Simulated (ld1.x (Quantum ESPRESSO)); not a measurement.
**How hard is this silicon (Si) ultrasoft potential?**

* Element: Si
* Generator: ld1.x (Quantum ESPRESSO) 7.5
* Type: ultrasoft
* Functional: LDA (PZ)
* Relativity: scalar-relativistic
* Frozen core: [Ne]
* Valence charge: 4
* Reference configuration: 3s2 3p2
* Partial waves: 3s (bound): rcut 1.85, rcutus 2.15 bohr; 3s channel at -0.25 Ry: rcut 1.85, rcutus 2.15 bohr; 3p (bound): rcut 1.55, rcutus 1.65 bohr; 3p channel at 3.65 Ry: rcut 1.55, rcutus 1.65 bohr; 3d channel at 0.1 Ry: rcut 1.45, rcutus 1.80 bohr
* Local potential: all-electron potential smoothed inside 1.25 bohr (lloc = -1)
* Core correction: none
* Augmentation charge: PSQ, inside the norm-conserving radii

The pseudo-atom Hamiltonian at the reference potential is diagonalised in spherical Bessel functions j_l(qr) that vanish at 20 bohr, with q² up to the cutoff. All-electron valence levels (Ry): 3s -0.8000, 3p -0.3064.

Question: How do the lowest levels (Ry) of each channel move with the cutoff, and are there ghosts?

Answer:

```tsv
cutoff (Ry)	s #1	p #1	p #2	d #1	f #1	Σ f·Δε (mRy)
8	-0.7999	-0.3060	0.0270	0.0566	0.1106	1.0
10	-0.7999	-0.3062	0.0270	0.0565	0.1106	0.6
12	-0.7999	-0.3062	0.0270	0.0564	0.1106	0.5
15	-0.8000	-0.3063	0.0270	0.0563	0.1106	0.3
400	-0.8000	-0.3064	0.0270	0.0562	0.1106	0.0
```

Result: no extra level below or beside the all-electron valence levels (s, p, d, f tested); 10 mRy is reached at 6 Ry and 1 mRy at 10 Ry.

Test run stopped at test 2 of 9 (negative rho).

Run time: the calculation behind this took 0.56 s (wall time) on one thread (processor not recorded).
